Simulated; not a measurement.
Steps of a relaxation of CH5BrO2Sn (`C[O][SnH]([OH])[Br]`) with RKS PBE0-D4/def2-TZVP.

```sh
$ dft run in.yaml --threads 2 --pin off --events-out ev --progress --plain --max-ram 32768MiB --backend cuda --devices 0, --max-vram 18GiB
```

```yaml
crystal:
  periodic: [false, false, false]
  atoms:
    - {symbol: C, position_ang: [-0.201940, -1.620640, 0.735770]}
    - {symbol: O, position_ang: [-0.628970, -0.460650, 0.074250]}
    - {symbol: Sn, position_ang: [0.499410, 1.004980, -0.643220]}
    - {symbol: O, position_ang: [-0.848590, 2.267480, -1.189130]}
    - {symbol: Br, position_ang: [1.728390, 2.003750, 1.232340]}
    - {symbol: H, position_ang: [0.377950, -2.275030, 0.083450]}
    - {symbol: H, position_ang: [0.383180, -1.395060, 1.628790]}
    - {symbol: H, position_ang: [-1.112840, -2.140160, 1.034630]}
    - {symbol: H, position_ang: [1.548900, 0.639530, -1.942930]}
    - {symbol: H, position_ang: [-1.745480, 1.975800, -1.013970]}
basis:
  gaussian: {orbitals: def2-TZVP}
hamiltonian: {xc: pbe0, dispersion: d4}
relax: {f_tol: 0.005, max_steps: 150}
```

Positions (Å) and forces (eV/Å) along the path, 13 of 14 steps:

```xyz
10
step=1 energy=-81080.8677 eV
C    -0.202   -1.621    0.736   -0.135    0.203   -0.066
O    -0.629   -0.461    0.074    0.316    0.803   -0.534
Sn    0.499    1.005   -0.643   -0.260   -0.772    0.257
O    -0.849    2.267   -1.189   -0.127    0.253   -0.238
Br    1.728    2.004    1.232    0.113    0.002    0.102
H     0.378   -2.275    0.083    0.116   -0.167   -0.065
H     0.383   -1.395    1.629    0.100   -0.013    0.147
H    -1.113   -2.140    1.035    0.032   -0.208    0.118
H     1.549    0.640   -1.943   -0.100   -0.029    0.171
H    -1.745    1.976   -1.014   -0.056   -0.073    0.106
10
step=2 energy=-81080.9084 eV
C    -0.195   -1.583    0.714   -0.070    0.001    0.018
O    -0.655   -0.462   -0.002    0.032    0.054   -0.036
Sn    0.471    0.988   -0.652   -0.037   -0.100    0.113
O    -0.874    2.238   -1.268   -1.018   -0.142    0.354
Br    1.749    1.929    1.248   -0.065   -0.046   -0.033
H     0.455   -2.230    0.109   -0.008    0.041    0.014
H     0.342   -1.303    1.629   -0.013   -0.012   -0.027
H    -1.079   -2.164    0.997    0.093   -0.024    0.038
H     1.547    0.557   -1.885    0.034    0.013   -0.057
H    -1.761    2.031   -0.890    1.052    0.214   -0.385
10
step=3 energy=-81080.9287 eV
C    -0.190   -1.579    0.718    0.003   -0.019    0.013
O    -0.670   -0.479   -0.020   -0.052   -0.067    0.009
Sn    0.454    0.966   -0.672    0.039    0.005   -0.019
O    -0.873    2.234   -1.298   -0.466   -0.074    0.233
Br    1.696    1.882    1.256   -0.005   -0.011    0.024
H     0.490   -2.211    0.130   -0.017    0.029    0.017
H     0.329   -1.271    1.635   -0.015    0.002   -0.024
H    -1.054   -2.188    1.002    0.050    0.020    0.006
H     1.540    0.550   -1.906   -0.008    0.014   -0.013
H    -1.722    2.096   -0.844    0.472    0.100   -0.245
10
step=4 energy=-81080.9372 eV
C    -0.181   -1.574    0.723    0.040   -0.016    0.023
O    -0.688   -0.505   -0.043   -0.057   -0.103    0.011
Sn    0.434    0.945   -0.686    0.039    0.076   -0.046
O    -0.868    2.240   -1.320    0.033   -0.067    0.032
Br    1.653    1.813    1.282   -0.001   -0.004   -0.003
H     0.522   -2.196    0.152   -0.017    0.019    0.012
H     0.325   -1.230    1.634   -0.019   -0.002   -0.025
H    -1.022   -2.206    1.019    0.012    0.042   -0.014
H     1.518    0.552   -1.930   -0.010    0.007    0.013
H    -1.693    2.160   -0.832   -0.022    0.046   -0.004
10
step=5 energy=-81080.9389 eV
C    -0.171   -1.587    0.726    0.020   -0.061   -0.002
O    -0.679   -0.550   -0.080   -0.035   -0.025    0.009
Sn    0.420    0.929   -0.699   -0.038    0.076   -0.064
O    -0.885    2.214   -1.340    0.363   -0.030   -0.250
Br    1.610    1.809    1.278    0.012    0.004    0.046
H     0.533   -2.227    0.179   -0.009    0.012    0.016
H     0.330   -1.214    1.627   -0.013    0.016   -0.008
H    -1.016   -2.208    1.038    0.015    0.007    0.010
H     1.526    0.565   -1.932   -0.042    0.014    0.003
H    -1.668    2.269   -0.797   -0.272   -0.013    0.240
10
step=6 energy=-81080.9422 eV
C    -0.163   -1.586    0.729    0.014   -0.006    0.022
O    -0.684   -0.579   -0.110    0.014   -0.033    0.032
Sn    0.406    0.921   -0.704    0.015    0.000   -0.041
O    -0.878    2.218   -1.359   -0.013    0.014    0.021
Br    1.587    1.756    1.304   -0.019   -0.002   -0.017
H     0.564   -2.223    0.209   -0.020    0.031    0.011
H     0.316   -1.176    1.627   -0.022   -0.017   -0.036
H    -0.997   -2.218    1.048    0.002    0.011   -0.002
H     1.492    0.574   -1.957    0.019    0.004    0.005
H    -1.644    2.313   -0.786    0.010   -0.003    0.004
10
step=7 energy=-81080.8781 eV rejected
C    -0.151   -1.609    0.735   -0.007   -0.029   -0.074
O    -0.666   -0.643   -0.158    0.108    0.012    0.075
Sn    0.388    0.890   -0.736   -0.078    0.003    0.017
O    -0.914    2.170   -1.387   -1.454    0.775    1.262
Br    1.505    1.768    1.285    0.026    0.014    0.072
H     0.575   -2.272    0.244   -0.031    0.051    0.045
H     0.325   -1.164    1.620   -0.036    0.008   -0.074
H    -0.991   -2.220    1.073    0.008   -0.017    0.023
H     1.524    0.590   -1.960   -0.075   -0.006    0.007
H    -1.595    2.490   -0.716    1.539   -0.812   -1.354
10
step=8 energy=-81080.9431 eV
C    -0.165   -1.585    0.732    0.002   -0.004    0.001
O    -0.674   -0.586   -0.122   -0.020   -0.001   -0.011
Sn    0.408    0.917   -0.721   -0.012    0.005    0.053
O    -0.884    2.218   -1.352    0.001    0.002   -0.007
Br    1.581    1.749    1.293   -0.005    0.001   -0.012
H     0.570   -2.222    0.225    0.006   -0.010    0.000
H     0.302   -1.167    1.631    0.000    0.004    0.010
H    -1.001   -2.216    1.044    0.003    0.011   -0.007
H     1.502    0.581   -1.967    0.021   -0.002   -0.033
H    -1.638    2.312   -0.764    0.004   -0.005    0.007
10
step=9 energy=-81080.9433 eV
C    -0.166   -1.585    0.732   -0.009   -0.002    0.007
O    -0.670   -0.592   -0.133    0.004   -0.008    0.001
Sn    0.410    0.915   -0.724    0.017    0.003   -0.012
O    -0.886    2.215   -1.349   -0.004   -0.002    0.010
Br    1.581    1.749    1.290   -0.001   -0.001    0.000
H     0.574   -2.226    0.238    0.002    0.003   -0.003
H     0.292   -1.161    1.634   -0.002    0.002   -0.002
H    -1.005   -2.213    1.041    0.001    0.001    0.001
H     1.504    0.590   -1.977   -0.008    0.001    0.006
H    -1.633    2.309   -0.751   -0.001    0.003   -0.006
10
step=10 energy=-81080.9434 eV
C    -0.167   -1.583    0.734   -0.003    0.000    0.002
O    -0.666   -0.596   -0.140    0.001   -0.002    0.000
Sn    0.412    0.914   -0.727    0.000    0.003    0.002
O    -0.886    2.216   -1.344    0.000    0.002   -0.001
Br    1.588    1.741    1.287    0.000   -0.002    0.000
H     0.582   -2.222    0.249    0.003   -0.001    0.001
H     0.278   -1.154    1.639    0.000    0.001    0.000
H    -1.007   -2.215    1.035   -0.001    0.000   -0.001
H     1.502    0.595   -1.984    0.001    0.000   -0.004
H    -1.635    2.305   -0.747   -0.001   -0.001    0.001
10
step=11 energy=-81080.9435 eV
C    -0.170   -1.580    0.737    0.010    0.006   -0.001
O    -0.657   -0.606   -0.159    0.007   -0.005    0.008
Sn    0.416    0.913   -0.736   -0.005   -0.007    0.004
O    -0.888    2.218   -1.333    0.004    0.002   -0.002
Br    1.601    1.719    1.280    0.001    0.003    0.001
H     0.599   -2.214    0.277   -0.013    0.010    0.012
H     0.248   -1.137    1.650   -0.005   -0.007   -0.019
H    -1.010   -2.218    1.022    0.003    0.000   -0.002
H     1.498    0.609   -2.003    0.000    0.001   -0.002
H    -1.636    2.297   -0.735   -0.001   -0.002    0.002
10
step=13 energy=-81080.9436 eV
C    -0.170   -1.579    0.737    0.000    0.003   -0.002
O    -0.655   -0.607   -0.161   -0.005   -0.009    0.005
Sn    0.417    0.912   -0.736    0.009    0.003   -0.001
O    -0.888    2.218   -1.331   -0.008    0.004    0.001
Br    1.603    1.720    1.279    0.000    0.000    0.001
H     0.599   -2.215    0.281    0.000    0.000    0.000
H     0.245   -1.136    1.650    0.000    0.000    0.000
H    -1.011   -2.218    1.020   -0.001    0.000    0.000
H     1.497    0.611   -2.005    0.002    0.000   -0.002
H    -1.637    2.293   -0.733    0.003    0.000   -0.003
10
step=14 energy=-81080.9436 eV
C    -0.171   -1.579    0.737    0.000    0.001    0.000
O    -0.655   -0.607   -0.162   -0.001    0.000    0.000
Sn    0.417    0.912   -0.737    0.000    0.001    0.002
O    -0.888    2.218   -1.331    0.000    0.000    0.000
Br    1.603    1.719    1.279   -0.001   -0.001   -0.001
H     0.599   -2.214    0.281    0.000    0.000    0.000
H     0.244   -1.135    1.649    0.000    0.000    0.000
H    -1.011   -2.217    1.021    0.000    0.000    0.000
H     1.498    0.611   -2.005    0.000    0.000   -0.001
H    -1.637    2.291   -0.733    0.000    0.000   -0.001
```

Hardware: 2 threads of an AMD EPYC 7R13 on a shared host and a share of an NVIDIA H100 80 GB. Wall time 50 s, peak host memory 0.9 GiB.
